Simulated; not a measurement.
Results of a calculation; reference values are marked as such.
Question: Spin polarisation of the 4f10 shell in Dy2+. Start: [Xe] 4f(up 5, down 5); electrons of 4f are moved from spin down to spin up, other shells keep equal spins. Code: a radial shooting solver on a logarithmic mesh with Libxc functionals. Model: scalar-relativistic Kohn-Sham, PBE, spin-polarised, spherical densities, finite nucleus; Fermi nuclear charge, rms radius of each element as measured or else 0.836 A^(1/3) + 0.57 fm. Estimate the energy gained and the exchange splitting at a moment of 4 Bohr magnetons.

Answer: At moment 4 the spin-polarisation energy is -2.935 eV and the 4f exchange splitting 2.930 eV, that is 0.732 eV per Bohr magneton; E = -I m^2/4 would give I = 0.734 eV.

Cost: two timed runs behind this needed 0.23 s of wall time each, on one thread (processor not recorded).
